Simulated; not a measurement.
Results of a calculation; reference values are marked as such.
Task: These are the eigenvalues of the occupied orbitals of an atom or ion with whole-number occupations (eV). Code: a radial shooting solver on a logarithmic mesh with Libxc functionals. Model: scalar-relativistic Kohn-Sham, HCTH/407, spin-polarised, spherical densities, finite nucleus; Fermi nuclear charge, rms radius of each element as measured or else 0.836 A^(1/3) + 0.57 fm.

1s up: -153817.4
1s down: -153810.8
2s up: -35810.50
2s down: -35794.24
2p up: -30157.63
2p down: -30140.61
3s up: -13970.47
3s down: -13941.27
3p up: -12367.26
3p down: -12338.15
3d up: -11372.94
4d up: -6220.264

Which element is it, and in what charge state? The configuration may be excited. Open shells, if any, are filled with parallel spins first.

Result: Z = 101, mendelevium, charge +82: Md82+ in [Ne] 3s2 3p5 3d1 4d1. The list shows which subshells hold electrons but not how many an open one holds; the 1s level, -5652.7 hartree, gives Z - s = 106.3 by -(Z - s)^2/2, which with screening and relativity narrows Z to a few neighbours, and the depths of the outer levels then fix element, charge and occupations together.

Timing: the run behind this took 0.21 s on one thread (processor not recorded).
